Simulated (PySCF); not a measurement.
Cards and structures have been mixed up. Pair them.

Structures:
1. `c1cc(nc(F)c1)F`
2. `CC#C[Si@@]1(C[SiH3])CCN1`
3. `O=c1cc1`
4. `NC(=S)c1cccnc1`
5. `p12p3p1p23`

Card P (geometry GFN2-xTB):
- Rotational constants A, B, C: 3.754, 1.908, 1.265 GHz
- 13C chemical shifts (computed TMS as zero) by class (GIAO PBE0/pcSseg-1): 172.5 (2 C), 150.3 (1 C), 110.6 (2 C) ppm
- Point group: C2v
- HOMO energy (PBE0/pcSseg-1): -7.82 eV
- Isotropic shieldings of nuclei other than C and H, by class (GIAO PBE0/pcSseg-1): -17 (1 N), 237 (2 F) ppm

Card Q (geometry GFN2-xTB):
* Rotational constants A, B, C: 3.189, 0.962, 0.759 GHz
* Static isotropic polarisability (B3LYP/def2-SVPD): 110.2 au
* Dipole moment (B3LYP/def2-SVPD): 2.46 D
* Strongest line among the 8 lowest singlet transitions (TDDFT B3LYP/def2-SVPD): S8 at 5.12 eV (242 nm, f = 0.161)
* HOMO energy (B3LYP/def2-SVPD): -6.11 eV

Card R (geometry GFN2-xTB):
* Rotational constants A, B, C: 1.609, 0.641, 0.504 GHz
* Point group: C1
* Dipole moment (PBE0/pcSseg-1): 2.06 D
* 13C chemical shifts (computed TMS as zero) by class (GIAO PBE0/pcSseg-1): 111.1 (1 C), 89.8 (1 C), 46.3 (1 C), 18.1 (1 C), 5.8 (1 C), -0.3 (1 C) ppm
* Isotropic shieldings of nuclei other than C and H, by class (GIAO PBE0/pcSseg-1): 217 (1 N), 360 (1 Si), 427 (1 Si) ppm

Card S (geometry GFN2-xTB):
- Rotational constants A, B, C: 32.104, 7.923, 6.355 GHz
- Static isotropic polarisability (B3LYP/def2-SVPD): 34.6 au
- HOMO energy (B3LYP/def2-SVPD): -6.86 eV
- Core binding energies (ΔSCF SCAN, pcX-2 on the ionised atom, pcseg-1 elsewhere, spin-free X2C): C1s 292.2 (×2), C1s 294.1, O1s 537.7 eV
- Lowest singlet excitation (TDDFT B3LYP/def2-SVPD): 4.00 eV (310 nm, f = 0.000)
- Isotropic shieldings of nuclei other than C and H, by class (GIAO PBE0/pcSseg-1): 12 (1 O) ppm

Card T (geometry GFN2-xTB):
- Rotational constants A, B, C: 3.420, 3.419, 3.418 GHz
- Static isotropic polarisability (B3LYP/def2-SVPD): 87.5 au
- Lowest triplet excitation (Tamm–Dancoff) (TDA B3LYP/def2-SVPD): 4.69 eV
- HOMO energy (B3LYP/def2-SVPD): -7.39 eV
- Point group: Td
- Lowest singlet excitation (TDDFT B3LYP/def2-SVPD): 5.30 eV (234 nm, f = 0.000 summed over 3 states within 0.01 eV)

Each SMILES stands for a single optimised conformer of the isolated species, non-relativistic unless stated. Electronic properties by PySCF. NMR classes are plain means over equivalent atoms (diastereotopic ones count apart unless rotation or inversion swaps them), as if these changed places fast.

Problem. Which card belongs to which structure?

Solution. P = 1, Q = 4, R = 2, S = 3, T = 5. What ties each card to its structure:
- 1 (card P), C5H3F2N, monoisotopic mass 115.0 u, 8 heavy atoms: 5 C in 3 classes; the least shielded carbon (172.5 ppm) is an aromatic C–F carbon; an asymmetric top with C = 1.265 GHz.
- 2 (card R), C6H13NSi2, monoisotopic mass 155.1 u, 9 heavy atoms: 6 C in 6 classes; the least shielded carbon (111.1 ppm) is an alkyne carbon; an asymmetric top with C = 0.504 GHz, the lowest such constant on the cards; dipole 2.06 D.
- 3 (card S), C3H2O, monoisotopic mass 54.0 u, 4 heavy atoms: core lines of C and O; an asymmetric top with C = 6.355 GHz, the highest such constant on the cards; polarisability 34.6 au for 28 electrons, the smallest shown.
- 4 (card Q), C6H6N2S, monoisotopic mass 138.0 u, 9 heavy atoms: an asymmetric top with C = 0.759 GHz; polarisability 110.2 au for 72 electrons, the largest shown; dipole 2.46 D.
- 5 (card T), P4, monoisotopic mass 123.9 u, 4 heavy atoms: point group Td; a spherical top (constants that symmetry makes equal differ by optimisation noise) with C = 3.418 GHz; polarisability 87.5 au for 60 electrons.

Time and hardware: 7 timed runs behind this (inputs of 4 to 22 atoms) needed 3.1 to 96 s of wall time each (median 8.7 s), on one thread of Arm Neoverse N1 (where recorded). For example: TDDFT B3LYP/def2-SVPD (3 runs, 4 to 15 atoms), 4.5 to 50 s each; PBE0/pcSseg-1 NMR shielding (3 runs, 6 to 22 atoms), 3.1 to 96 s each. Each time covers all that its run computed. Some hosts were shared with other jobs.
